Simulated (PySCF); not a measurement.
Delta-SCF ions had no search for a lower state. Excitations are Tamm–Dancoff values on a coarser integration grid. The basis has no diffuse functions, so Rydberg states are missing or too high.

**C12H10 with the pieces (SMILES) c1ccc(-c2ccccc2)cc1 (charge 0, multiplicity 1)**

Level of theory: PBE-D3(BJ)/def2-SVP // B3LYP-D3(BJ)/def2-SVP in PySCF.

```json
{
  "HOMO": "-5.63 eV",
  "dipole_moment": "0.00 D",
  "LUMO": "-1.71 eV",
  "HOMO–LUMO gap": "3.92 eV",
  "S1 excitation (TDA)": "4.57 eV",
  "S1 oscillator strength": "0.000",
  "brightest of the four lowest singlets (TDA)": "4.83 eV",
  "T1 excitation (TDA)": "3.49 eV",
  "S1–T1 gap (TDA)": "1.08 eV",
  "vertical ionisation energy (Delta-SCF)": "7.93 eV",
  "total_energy": "-462.3989 Ha",
  "cost": "roughly 15 core-minutes"
}
```

```xyz
22

C      1.1460    -1.4648    -0.3801
C      0.0007    -0.7422     0.0004
C     -1.1434    -1.4664     0.3818
C     -1.1430    -2.8619     0.3822
C      0.0031    -3.5658     0.0021
C      1.1480    -2.8603    -0.3789
H      2.0380    -0.9241    -0.7036
H     -2.0363    -0.9269     0.7048
H     -2.0411    -3.4032     0.6897
H      0.0041    -4.6583     0.0028
H      2.0471    -3.4004    -0.6858
C     -1.1455     1.4644    -0.3833
C     -0.0006     0.7422    -0.0004
C      1.1429     1.4668     0.3816
C      1.1425     2.8624     0.3804
C     -0.0032     3.5658    -0.0020
C     -1.1475     2.8599    -0.3838
H     -2.0370     0.9233    -0.7073
H      2.0353     0.9277     0.7064
H      2.0402     3.4040     0.6884
H     -0.0041     4.6583    -0.0026
H     -2.0461     3.3996    -0.6925
```
